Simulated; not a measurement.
Basis sets compared for InH2(NCS) (CH₂InNS). Total charge 0; singlet. Geometry r2SCAN-D4/def2-SVP. The program on 4 threads of Arm Neoverse V2 on a shared host; times are rough, and most runs start from earlier orbitals.

```xyz
6

In   -1.004   -0.590    0.944
H    -1.839   -1.867    0.186
H    -0.980    0.211    2.447
N     0.400    0.227   -0.338
C     1.188    0.697   -1.111
S     2.235    1.322   -2.128
```

In the def2 sets In takes a core potential; there is no spin–orbit coupling.

Binding counts from free atoms (In doublet, H doublet, N quartet, C triplet, S triplet) in the same basis, without a counterpoise term.

```tsv
level	functions	energy (Eh)	HOMO (eV)	LUMO (eV)	binding per atom (eV)	wall time
PBE-D4/def2-SVP	82	-681.9040	-5.54	-2.98	3.52	0.55 s
PBE-D4/def2-TZVP (with forces)	161	-682.1592	-5.68	-3.06	3.52	1.4 s
r2SCAN-D4/def2-TZVP	161	-682.4272	-5.90	-2.80	3.39	2.5 s
PBE0-D4/def2-SVP	82	-681.9313	-6.64	-2.32	3.37	0.85 s
PBE0-D4/def2-TZVP	161	-682.1841	-6.74	-2.38	3.38	1.6 s
```

Task: Estimate the rows for PBE-D4/def2-TZVPD, r2SCAN-D4/def2-TZVPD, PBE0-D4/def2-TZVPD.

Result: 
| level | functions | energy (Eh) | HOMO (eV) | LUMO (eV) | binding per atom (eV) | wall time |
| --- | --- | --- | --- | --- | --- | --- |
| PBE-D4/def2-TZVPD | 194 | -682.1603 | -5.72 | -3.08 | 3.52 | 1.6 s |
| r2SCAN-D4/def2-TZVPD | 194 | -682.4280 | -5.93 | -2.81 | 3.39 | 3.4 s |
| PBE0-D4/def2-TZVPD | 194 | -682.1850 | -6.78 | -2.40 | 3.38 | 2.2 s |
